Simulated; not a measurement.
## Molecular dynamics of ClFH4OSi2

input.yaml

```yaml
crystal:
  periodic: [false, false, false]
  atoms:
    - { symbol: Si, position_ang: [-0.068686, -0.050475, 0.201062] }
    - { symbol: H, position_ang: [-0.191877, 0.704185, 1.470677] }
    - { symbol: O, position_ang: [1.36167, -0.842137, 0.1586] }
    - { symbol: Si, position_ang: [2.495191, -1.425867, -0.942037] }
    - { symbol: H, position_ang: [1.818343, -2.166814, -2.054295] }
    - { symbol: H, position_ang: [3.284399, -0.286564, -1.508114] }
    - { symbol: H, position_ang: [3.395752, -2.348022, -0.185988] }
    - { symbol: Cl, position_ang: [-0.2195, 1.249001, -1.399014] }
    - { symbol: F, position_ang: [-1.291892, -1.094907, 0.089709] }
basis:
  gaussian: { orbitals: "6-31G*" }
hamiltonian:
  xc: pbe
  dispersion: d4
md:
  timestep: 0.25
  n_steps: 150
  ensemble: nvt_langevin
  temperature: 2000.0
  initial_velocities: maxwell_boltzmann
  seed: 230163
  friction: 0.02
```

Run as:

```bash
$ dft run input.yaml --threads 2 --pin off --max-ram 3072MiB --backend cpu --events-out ev --progress --plain --runs-dir out
```

It starts from a relaxed structure.

Output, in part (step lines, the closing report, with atoms numbered from 0):

```
md step     0: t =     0.00 fs  T =  1777.8 K  F+E_penalty+E_count = -33092.41188331 eV  E_kin = 2.068160 eV  (25 SCF iters)
md step     1: t =     0.25 fs  T =  1768.4 K  F+E_penalty+E_count = -33092.40683822 eV  E_kin = 2.057224 eV  (28 SCF iters)
md step     2: t =     0.50 fs  T =  1722.7 K  F+E_penalty+E_count = -33092.39232261 eV  E_kin = 2.004085 eV  (28 SCF iters)
md step     3: t =     0.75 fs  T =  1711.4 K  F+E_penalty+E_count = -33092.37035381 eV  E_kin = 1.990976 eV  (29 SCF iters)
md step     4: t =     1.00 fs  T =  1635.2 K  F+E_penalty+E_count = -33092.34331963 eV  E_kin = 1.902277 eV  (29 SCF iters)
md step     5: t =     1.25 fs  T =  1618.1 K  F+E_penalty+E_count = -33092.31193875 eV  E_kin = 1.882428 eV  (29 SCF iters)
md step     6: t =     1.50 fs  T =  1513.1 K  F+E_penalty+E_count = -33092.27777844 eV  E_kin = 1.760214 eV  (29 SCF iters)
md step     7: t =     1.75 fs  T =  1454.3 K  F+E_penalty+E_count = -33092.24340809 eV  E_kin = 1.691802 eV  (29 SCF iters)
[... lines left out ...]
Total energy: -33091.36195199 eV, -1216.0851216048 hartree
Atom 0 at     0.189020    -0.137322     0.114718 Å, force     0.962079     4.410910     1.147546 eV/Å
Atom 1 at     0.265163     0.195566     1.581442 Å, force     0.312811     0.597809    -0.383327 eV/Å
Atom 2 at     1.438712    -0.715199    -0.574953 Å, force     5.013006    -2.023434    -1.627862 eV/Å
Atom 3 at     2.933129    -1.213572    -1.356471 Å, force    -2.149996     3.044271     0.697900 eV/Å
Atom 4 at     2.733717    -0.638132    -2.692366 Å, force     0.043911    -0.264118    -0.755313 eV/Å
Atom 5 at     4.058663    -0.311056    -0.876064 Å, force    -0.053866    -0.778968     0.367662 eV/Å
Atom 6 at     2.919026    -2.640332    -1.319014 Å, force     0.451907    -1.299906     0.171559 eV/Å
Atom 7 at    -0.295348     1.409938    -1.210015 Å, force    -0.423592     0.021872     0.505528 eV/Å
Atom 8 at    -0.815454    -1.250803     0.188787 Å, force    -4.156260    -3.708436    -0.123693 eV/Å
Dipole moment:     0.586250    -0.336523     0.072984 e Å
```

The steps, from the saved trajectory:

| time (fs) | T (K) | potential energy less start (eV) |
| --- | --- | --- |
| 0 | 1778 | 0.000 |
| 1.25 | 1618 | 0.100 |
| 2.5 | 1402 | 0.279 |
| 3.75 | 1309 | 0.455 |
| 5 | 1549 | 0.521 |
| 6.25 | 1747 | 0.519 |
| 7.5 | 2011 | 0.548 |
| 8.75 | 1943 | 0.665 |
| 10 | 1971 | 0.873 |
| 11.25 | 1810 | 1.072 |
| 12.5 | 2016 | 1.060 |
| 13.75 | 2175 | 0.942 |
| 15 | 2366 | 0.986 |
| 16.25 | 2376 | 1.212 |
| 17.5 | 2139 | 1.575 |
| 18.75 | 2006 | 1.836 |
| 20 | 1964 | 1.820 |
| 21.25 | 2228 | 1.562 |
| 22.5 | 3098 | 1.339 |
| 23.75 | 3157 | 1.291 |
| 25 | 3003 | 1.449 |
| 26.25 | 3114 | 1.607 |
| 27.5 | 3352 | 1.363 |
| 28.75 | 3527 | 0.947 |
| 30 | 3015 | 0.818 |
| 31.25 | 2945 | 1.036 |
| 32.5 | 2461 | 1.473 |
| 33.75 | 2310 | 1.795 |
| 35 | 1849 | 1.766 |
| 36.25 | 2093 | 1.394 |
| 37.5 | 2280 | 1.050 |

The run went to its last step. The mean temperature of the second half is 35 % above the set value. A run of 0.037 ps of so small a system gives no equilibrium averages.

The same pairs are bonded in the first frame and the last. Pairs count as bonded within 1.25 times the sum of covalent radii (0.12 Å more for H–H).

Last frame:

```xyz
9
Properties=species:S:1:pos:R:3
Si 0.189 -0.137 0.115
H 0.265 0.196 1.581
O 1.439 -0.715 -0.575
Si 2.933 -1.214 -1.357
H 2.734 -0.638 -2.692
H 4.059 -0.311 -0.876
H 2.919 -2.640 -1.319
Cl -0.295 1.410 -1.210
F -0.816 -1.251 0.189
```

Run time: 3.2 min on 2 threads of Intel(R) Xeon(R) 6975P-C (Granite Rapids) (shared host), peak memory 0.15 GiB.
